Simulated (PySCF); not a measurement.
Structure problem from calculated spectra and properties.

Formula: C6H9F.

| Quantity | Value |
| --- | --- |
| Dipole | 1.93 D [PBE0/def2-SVPD] |
| Triplet | lowest triplet excitation (Tamm–Dancoff): 4.28 eV [TDA PBE0/def2-SVPD] |
| Couplings | largest of the computed one-bond spin–spin couplings (means over like bonds): 19F–13C -328.4, 13C–1H +164.9, 13C–1H +133.9 (×2), 13C–1H +133.7 (×2), 13C–1H +133.7 (×2), 13C–1H +133.0 (×2), 13C–13C +91.7, 13C–13C +51.5 Hz [B3LYP/pcJ-1, spin–dipole term left out for some pairs] |
| NMR, other nuclei | isotropic shieldings of nuclei other than C and H, by class: 253 (1 F) ppm [GIAO KT2/pcSseg-1] |
| UV, strongest line | among the 10 lowest singlet transitions: S2 at 6.95 eV (178 nm, f = 0.150) [TDDFT PBE0/def2-SVPD] |
| Polarisability | 69.4 au [PBE0/def2-SVPD] |
| Valence photoelectron | vertical ionisation energy: 8.91 eV [ΔSCF PBE0/def2-SVPD] |
| 13C NMR | chemical shifts (computed TMS as zero) by class: 160.5 (1 C), 99.5 (1 C), 29.4 (1 C), 27.6 (1 C), 26.6 (1 C), 25.6 (1 C) ppm [GIAO KT2/pcSseg-1] |
| Rotational structure | rotational constants A, B, C: 4.590, 2.306, 1.637 GHz [PBE0-D3(BJ)/def2-SVP] |

The electronic properties come from PySCF, for the isolated species, density fitting. Levels stand in brackets. The structure is a single PBE0-D3(BJ)/def2-SVP conformer in the gas phase; no vibrational or solvent corrections. Each NMR value is the plain mean over a class of atoms that symmetry, rotation or inversion makes alike.

Problem. Propose a structure and show how it fits.

Solution. Numbering: `[F:1][C:2]1=[CH:3][CH2:4][CH2:5][CH2:6][CH2:7]1`. Its formula, C6H9F, gives 2 degrees of unsaturation: 1 ring and 1 π bond in the structure found. 6 carbons fall into 6 classes; from least to most shielded: vinylic C–F carbon [C2] (160.5 ppm), alkene CH carbon [C3] (99.5 ppm), allylic carbon [C7] (29.4 ppm), allylic carbon [C4] (27.6 ppm), ring CH2 carbon [C6] (26.6 ppm), ring CH2 carbon [C5] (25.6 ppm). The other shieldings belong to: 253 ppm, vinyl fluorine [F1]. The couplings run between: -328.4 Hz, vinyl fluorine [F1] and vinylic C–F carbon [C2]; +164.9 Hz, alkene CH carbon [C3] and its hydrogen; +133.9 Hz, allylic carbon [C7] and its hydrogen (with 1 like pair); +133.7 Hz, ring CH2 carbon [C6] and its hydrogen (with 1 like pair); +133.7 Hz, allylic carbon [C4] and its hydrogen (with 1 like pair); +133.0 Hz, ring CH2 carbon [C5] and its hydrogen (with 1 like pair); +91.7 Hz, vinylic C–F carbon [C2] and alkene CH carbon [C3]; +51.5 Hz, vinylic C–F carbon [C2] and allylic carbon [C7]. The first electron is taken from the HOMO, whose largest Löwdin shares are 0.34 on the alkene CH carbon, 0.29 on the vinylic C–F carbon, 0.11 on the vinyl fluorine and 0.08 on an allylic carbon. The optimised geometry has point group C1 and is an asymmetric top. Structure: `FC1=CCCCC1`. Computed isomers that give other values at the same levels: `C=C=CC[C@H](C)F` (rotational constant A: 6.067 GHz; this holds for the one conformer computed); `F[C@H]1CC12CCC2` (rotational constant A: 5.133 GHz; this holds for the one conformer computed); `C=C1CC[C@@H]1CF` (smallest rotational constant: 1.443 GHz; this holds for the one conformer computed). The assignments are read from this structure; whether some other isomer fits the data as well wasn't checked.

Wall time of the runs with 16 atoms in the input: KT2/pcSseg-1 NMR shielding, 49 s; PBE0-D3(BJ)/def2-SVP geometry optimisation (4 runs), 39 to 64 s each; TDDFT PBE0/def2-SVPD, 1.9 min; B3LYP/pcJ-1 indirect spin-spin coupling, 1.9 min. They ran on one thread of Arm Neoverse V1 or Intel Xeon 6975P-C (where recorded). This isn't a like-for-like benchmark. Some hosts were shared with other jobs, which can slow a run.
